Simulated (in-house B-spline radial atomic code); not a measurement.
Inner-shell binding energies (edges) and X-ray emission energies of free atoms and ions, as differences of relaxed hole-state energies with first-order Breit, QED and recoil terms, without correlation or multiplet splittings, in NIST's listed ground configurations. For neutral atoms such line energies lie within some 1 to 5 eV of tabulated X-ray lines (up to 20 eV for the heaviest). K = 1s, L1 = 2s, L2 = 2p1/2, L3 = 2p3/2, M3 = 3p3/2, M4 = 3d3/2. A dash marks a subshell that is part filled or wasn't run, or a line left out. Computed with an all-electron radial atomic-structure program (B-spline basis): Dirac-Hartree-Fock, average of the configuration, finite nuclei.

```json
{"ion": "Pu3+", "configuration": "[Rn] 5f5", "L1 edge (eV)": "23146.4", "K-L3 (eV)": "103725", "K-L2 (eV)": "99514.4", "K-M3 (eV)": "117207", "L2-M4 (eV)": "18292.4"}
{"ion": "Am3+", "configuration": "[Rn] 5f6", "L1 edge (eV)": "?", "K-L3 (eV)": "?", "K-L2 (eV)": "?", "K-M3 (eV)": "?", "L2-M4 (eV)": "?"}
{"ion": "Cm3+", "configuration": "[Rn] 5f7", "L1 edge (eV)": "24566.3", "K-L3 (eV)": "109260", "K-L2 (eV)": "104577", "K-M3 (eV)": "123383", "L2-M4 (eV)": "19425.2"}
{"ion": "Bk3+", "configuration": "[Rn] 5f8", "L1 edge (eV)": "?", "K-L3 (eV)": "?", "K-L2 (eV)": "?", "K-M3 (eV)": "?", "L2-M4 (eV)": "?"}
{"ion": "Cf3+", "configuration": "[Rn] 5f9", "L1 edge (eV)": "26056.2", "K-L3 (eV)": "115029", "K-L2 (eV)": "109827", "K-M3 (eV)": "129809", "L2-M4 (eV)": "20621.5"}
{"ion": "Es3+", "configuration": "[Rn] 5f10", "L1 edge (eV)": "?", "K-L3 (eV)": "?", "K-L2 (eV)": "?", "K-M3 (eV)": "?", "L2-M4 (eV)": "?"}
{"ion": "Fm3+", "configuration": "[Rn] 5f11", "L1 edge (eV)": "27621.9", "K-L3 (eV)": "121052", "K-L2 (eV)": "115278", "K-M3 (eV)": "136504", "L2-M4 (eV)": "21886.3"}
{"ion": "Md3+", "configuration": "[Rn] 5f12", "L1 edge (eV)": "28435", "K-L3 (eV)": "124166", "K-L2 (eV)": "118083", "K-M3 (eV)": "139959", "L2-M4 (eV)": "22546.2"}
{"ion": "No3+", "configuration": "[Rn] 5f13", "L1 edge (eV)": "29269.3", "K-L3 (eV)": "127349", "K-L2 (eV)": "120943", "K-M3 (eV)": "143487", "L2-M4 (eV)": "23225.4"}
{"ion": "Lr3+", "configuration": "[Rn] 5f14", "L1 edge (eV)": "30124.2", "K-L3 (eV)": "130599", "K-L2 (eV)": "123854", "K-M3 (eV)": "147087", "L2-M4 (eV)": "23924.6"}
```

**Question.** Fill in the row of Am3+.

**Answer.** L1 edge (eV): 23847.1; K-L3 (eV): 106460; K-L2 (eV): 102019; K-M3 (eV): 120260; L2-M4 (eV): 18851.1.

**Question.** Fill in the row of Bk3+.

**Answer.** L1 edge (eV): 25302.3; K-L3 (eV): 112115; K-L2 (eV): 107179; K-M3 (eV): 126564; L2-M4 (eV): 20015.1.

**Question.** Fill in the row of Es3+.

**Answer.** L1 edge (eV): 26829.5; K-L3 (eV): 118009; K-L2 (eV): 112528; K-M3 (eV): 133123; L2-M4 (eV): 21245.

Timing: 70 timed runs behind this took 1.1 to 3 s of wall time each (median 1.9 s), on one thread (processor not recorded).
